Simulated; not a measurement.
CF₂I, charge +1, singlet, geometry from GFN2-xTB (a state made from the parent by changing its charge) (all electrons, no relativity); SVWN5/3-21G run with an electronic-structure code.

A correct input:

The program was given this input:
Input:
```yaml
crystal:
  periodic: [false, false, false]
  atoms:
    - {symbol: F, position_ang: [-1.93329424, -1.01662280, -0.00233973]}
    - {symbol: C, position_ang: [-1.22830140, 0.02741489, -0.00872075]}
    - {symbol: F, position_ang: [-1.88585171, 1.10186364, -0.02477562]}
    - {symbol: I, position_ang: [0.78758721, -0.01757843, 0.00559175]}
basis:
  gaussian:
    orbitals: 3-21G.json
hamiltonian:
  xc: {name: SVWN5}
total_charge: 1
```
The basis file holds 3-21G in the JSON format of the Basis Set Exchange.

It converges to -7119.26597 Eh.

Edit:
```diff
   xc: {name: SVWN5}
-total_charge: 1
+total_charge: 1.5
```

Task: Predict the outcome of the edited job.

Result: The charge isn't a whole number. The program stops before any SCF cycle: `Error: invalid value for 'total_charge': a molecule in open space takes a whole number`.

Edit:
Input:
```diff
 hamiltonian:
-  xc: {name: SVWN5}
+  xc: {name: SVW5}
 total_charge: 1
```

Task: Predict the outcome of the edited job.

Result: The functional is misspelt as SVW5. The program stops before any SCF cycle: `Error: YAML parse error: error: line 12 column 7: hamiltonian.xc: no functional is named "SVW5"; the names, which are not case-sensitive, are SVWN5, SPW92, PBE, PBE0, PBEsol, revPBE, revPBE0, RPBE, rPW86-PBE, HSE06, wPBEh, LC-wPBE, HISS, HF, BLYP, B3LYP, …` (the list goes on).

Edit:
```diff
   atoms:
-    - {symbol: F, position_ang: [-1.93329424, -1.01662280, -0.00233973]}
+    - {symbol: F, position: [-1.93329424, -1.01662280, -0.00233973]}
```

Task: What happens when this is run?

Result: position was typed without its unit. The program stops before any SCF cycle: `Error: invalid value for 'crystal.atoms': an atom of a molecule in open space has symbol and position_ang alone`.

Edit:
```diff
   atoms:
-    - {symbol: F, position_ang: [-1.93329424, -1.01662280, -0.00233973]}
+    - {symbol: F, position_ang: [-1.43979925, -0.28579642, -0.00680644]}
```

Task: Predict the outcome of the edited job.

Result: Two atoms were placed far too close. The run ends without an error, but with the wrong result: -7104.96942 Eh against -7119.26597 Eh for the correct input (14.30 Eh).
